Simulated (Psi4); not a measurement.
Input for Psi4:
```
memory 2 GB

molecule mol {
1 1
B    -0.004931   -0.018316   -0.726195
O     0.001546   -0.016432    0.419314
}

set {
  basis sto-3g
  reference rks
}

optimize('pbe')
print_variables()
```

What total energy at the end of the optimisation does Psi4 1.11 with PBE/STO-3G give?

-98.1504 Eh

What is the computed number of basis functions (PBE/STO-3G)?

10
